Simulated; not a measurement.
All-electron atom: Te in [Kr] 4d8 5s2 5p4 4f2 (not the ground configuration).

All-electron calculation, scalar-relativistic Kohn-Sham, r2SCAN, spin-unpolarised, spherical densities, finite nucleus; meta-GGA in the generalised Kohn-Sham scheme; Fermi nuclear charge, rms radius 4.7423 fm. Program: a radial shooting solver on a logarithmic mesh with Libxc functionals.

Energy parts (hartree):
part                        energy
total                  -6791.06189
kinetic                 7115.67589
electron-nucleus      -16376.50915
Hartree                 2644.36931
exchange-correlation    -174.59794

Orbitals (lengths in bohr, moments of r in powers of bohr):
| orbital | occ. | eigenvalue (hartree) | <1/r> | <r> |
|---|---|---|---|---|
| 1s | 2 | -1165.568 | 55.56 | 0.02782 |
| 2s | 2 | -180.3776 | 12.73 | 0.1198 |
| 2p | 6 | -161.9351 | 12.18 | 0.1048 |
| 3s | 2 | -37.07046 | 4.562 | 0.3213 |
| 3p | 6 | -31.03458 | 4.333 | 0.3196 |
| 3d | 10 | -21.93031 | 4.090 | 0.2965 |
| 4s | 2 | -7.23938 | 1.835 | 0.7577 |
| 4p | 6 | -5.33311 | 1.687 | 0.8086 |
| 4d | 8 | -2.52224 | 1.423 | 0.9298 |
| 5s | 2 | -1.15303 | 0.6945 | 1.880 |
| 5p | 4 | -0.71250 | 0.5918 | 2.180 |
| 4f | 2 | -0.01817 | 0.1420 | 10.29 |

The highest occupied level is 4f at -0.494 eV. The electron density at the nucleus is 2.349e+05 e/bohr^3 (large components only). The density falls to 0.001 e/bohr^3 at r = 4.14 bohr. Summed over all electrons, <r^2> = 302.1 bohr^2, which gives a Langevin (diamagnetic) susceptibility term of -239 x 10^-6 cm^3/mol.

Timing: the run behind this took 0.16 s on one thread (processor not recorded).
